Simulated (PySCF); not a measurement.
# Telling isomers of C$_{6}$H$_{6}$FNO$_{2}$ apart by NMR

Single conformer, one averaged value for each set of equivalent atoms, no relativistic terms, no solvent model. PBE0/pcSseg-1 with gauge-including orbitals; GFN2-xTB structure; PySCF 2.14.0 with density-fitted response routines.

References, each an isolated molecule treated in the same way: 1H and 13C vs TMS. Splittings of carbon signals by F and P are missing where no couplings were computed. Where no couplings were computed, multiplicities follow the n + 1 count of equivalent neighbours, and m marks all less simple cases (inequivalent or close neighbours, rings, F or P nearby). Acid and N–H amide carbonyl carbons lie up to 10 ppm further downfield in solution (hydrogen bonding). Shifts are as computed. Against solution values, carbons near 30 ppm lie about +3 ppm off and those near 130 ppm about +5 ppm. Of 1211 compounds with measured shifts, 218 miss one by over three times the rms of a fit or turn the order of signals round; such compounds aren't used in these exercises. OH and NH positions are gas-phase values without hydrogen bonding to other molecules.

(1) Tabulate the signals of `CO/C=C(/C#N)O/C=C/F`, `O=CN[C@@H]1C=COC=C1F`, `COc1cc(F)cc[n+]1[O-]`, `C/C=C(\F)C(=O)OCC#N`, `N#C[C@@H]1OC[C@@]12CO[C@H]2F` and their relative energies.

(2) What is the quickest way to tell CO/C=C(/C#N)O/C=C/F from C/C=C(\F)C(=O)OCC#N?

(3) What is the quickest way to tell COc1cc(F)cc[n+]1[O-] from C/C=C(\F)C(=O)OCC#N?

(4) What is the quickest way to tell O=CN[C@@H]1C=COC=C1F from C/C=C(\F)C(=O)OCC#N?

Answers

(1) 
```tsv
SMILES	carbon types	δC	δH	E rel. (kcal/mol)
CO/C=C(/C#N)O/C=C/F	2×C 3×CH 1×CH3	151.6, 150.6, 141.9, 118.6, 118.4, 61.1	7.67 (m, 1H), 7.36 (m, 1H), 6.38 (s, 1H), 4.20 (s, 3H)	49.0
O=CN[C@@H]1C=COC=C1F	1×C 5×CH	159.4, 157.6, 148.9, 137.4, 110.2, 41.4	8.21 (d, 1H), 7.22 (m, 1H), 6.73 (d, 1H), 6.13 (m, 1H), 5.28 (m, 1H), 4.61 (br, 1H)	0.1
COc1cc(F)cc[n+]1[O-]	2×C 3×CH 1×CH3	167.6, 164.2, 147.6, 111.2, 109.1, 61.9	8.19 (m, 1H), 6.63 (m, 1H), 6.62 (m, 1H), 4.89 (s, 3H)	30.5
C/C=C(\F)C(=O)OCC#N	3×C 1×CH 1×CH2 1×CH3	167.1, 158.1, 131.6, 119.4, 49.2, 14.0	6.81 (m, 1H), 5.00 (s, 2H), 2.14 (d, 3H)	0.0
N#C[C@@H]1OC[C@@]12CO[C@H]2F	2×C 2×CH 2×CH2	119.7, 119.4, 80.5, 78.8, 71.3, 50.8	6.08 (m, 1H), 5.17 (m, 1H), 5.09 (m, 1H), 4.89 (s, 1H), 4.79 (m, 1H), 4.79 (m, 1H)	38.7
```

Energies are electronic energies at PBE0/pcSseg-1 on these geometries, without zero-point or thermal terms, each for the one conformer computed, which needn't be the lowest.

(2) Both give the same number of carbon signals, but DEPT or the intensities differ. The first has a methyl carbon bonded to O (CH3) at 61.1 ppm, the second an sp3 CH2 bonded to O, α to a nitrile at 49.2 ppm. Their most deshielded carbons lie at 151.6 and 167.1 ppm. In the proton spectra the most deshielded non-exchanging signals are 7.67 (m, 1H) and 6.81 (m, 1H).

(3) Both give the same number of carbon signals, but DEPT or the intensities differ. The first has a methyl carbon bonded to O (CH3) at 61.9 ppm, the second an sp3 CH2 bonded to O, α to a nitrile at 49.2 ppm. Their most deshielded carbons lie at 167.6 and 167.1 ppm. In the proton spectra the most deshielded non-exchanging signals are 8.19 (m, 1H) and 6.81 (m, 1H).

(4) Both give the same number of carbon signals, but DEPT or the intensities differ. The first has an allylic sp3 CH bonded to N at 41.4 ppm, the second an sp3 CH2 bonded to O, α to a nitrile at 49.2 ppm. Their most deshielded carbons lie at 159.4 and 167.1 ppm. In the proton spectra the most deshielded non-exchanging signals are 8.21 (d, 1H) and 6.81 (m, 1H).

Run times: 5 timed runs behind this (PBE0/pcSseg-1 NMR shielding; inputs of 16 atoms) took 27 to 75 s of wall time each (median 45 s), on one thread of various Arm Neoverse and Intel Xeon processors (where recorded). Some hosts were shared with other jobs.
